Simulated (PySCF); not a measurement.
Someone meant to run M06/def2-SVP run with PySCF on arsenic atom (As), quartet.

Input for PySCF:
```python
from pyscf import gto, scf, dft

mol = gto.Mole()
mol.atom = '''
    As    0.00000000    0.00000000    0.00000000
'''
mol.basis = 'def2-svp'
mol.spin = 5
mol.verbose = 4
mol.build()

mf = dft.UKS(mol)
mf.xc = 'm06'
mf.kernel()
```

The log (banner, timings and long lists left out):

```
PySCF version 2.14.0

[INPUT] verbose = 4
[INPUT] num. atoms = 1
[INPUT] num. electrons = 33
[INPUT] charge = 0
[INPUT] spin (= nelec alpha-beta = 2S) = 5
[INPUT] symmetry False subgroup None
[INPUT] Mole.unit = angstrom
[INPUT] Symbol           X                Y                Z      unit          X                Y                Z       unit  Magmom
[INPUT]  1 As     0.000000000000   0.000000000000   0.000000000000 AA    0.000000000000   0.000000000000   0.000000000000 Bohr   0.0

nuclear repulsion = 0
number of shells = 12
number of NR pGTOs = 74
number of NR cGTOs = 32
basis = def2-svp
ecp = {}

******** <class 'pyscf.dft.uks.UKS'> ********
method = UKS
initial guess = minao
damping factor = 0
level_shift factor = 0
DIIS = <class 'pyscf.scf.diis.CDIIS'>
diis_start_cycle = 1
diis_space = 8
diis_damp = 0
SCF conv_tol = 1e-09
SCF conv_tol_grad = None
SCF max_cycles = 50
direct_scf = True
direct_scf_tol = 1e-13
number electrons alpha = 19  beta = 14
XC library pyscf.dft.libxc version 7.1.2
    S. Lehtola, C. Steigemann, M. J. T. Oliveira, and M. A. L. Marques,  SoftwareX 7, 1–5 (2018)
XC functionals = m06
    Y. Zhao and D. G. Truhlar,  Theor. Chem. Acc. 120, 215 (2008)
    Y. Zhao and D. G. Truhlar,  Theor. Chem. Acc. 120, 215 (2008)
radial grids:
    Treutler-Ahlrichs [JCP 102, 346 (1995); DOI:10.1063/1.469408] (M4) radial grids

becke partition: Becke, JCP 88, 2547 (1988); DOI:10.1063/1.454033
pruning grids: <function nwchem_prune>
grids dens level: 3
symmetrized grids: False
atomic radii adjust function: <function treutler_atomic_radii_adjust>
small_rho_cutoff = 0
Set gradient conv threshold to 3.16228e-05
tot grids = 20424
init E= -2234.58463324575

cycle= 1 E= -2234.81460366408  delta_E= -0.23  |g|= 0.219  |ddm|= 7.95

cycle= 2 E= -2234.83576840887  delta_E= -0.0212  |g|= 0.181  |ddm|= 0.452

cycle= 3 E= -2234.84096917129  delta_E= -0.0052  |g|= 0.00748  |ddm|= 0.0624

cycle= 4 E= -2234.840990371  delta_E= -2.12e-05  |g|= 0.00146  |ddm|= 0.00605

cycle= 5 E= -2234.84099084668  delta_E= -4.76e-07  |g|= 2.72e-05  |ddm|= 0.00132

cycle= 6 E= -2234.84099084716  delta_E= -4.78e-10  |g|= 3.56e-06  |ddm|= 6.35e-05

Extra cycle  E= -2234.84099084717  delta_E= -1.18e-11  |g|= 1.92e-06  |ddm|= 1.12e-05
converged SCF energy = -2234.84099084717  <S^2> = 8.7506511  2S+1 = 6.000217
```

Task: What went wrong, and how is it mended?

Result: The spin was typed as 5, another state of the same parity. The run ends without an error, but with the wrong result: -2234.84099 Eh against -2235.46435 Eh for the correct input (391.2 kcal/mol). Signs: electrons (alpha, beta) 19, 14 in place of 18, 15; <S^2> 8.75 in place of 3.75. Mend: spin=3.
```diff
 mol.basis = 'def2-svp'
-mol.spin = 5
+mol.spin = 3
 mol.build()
```
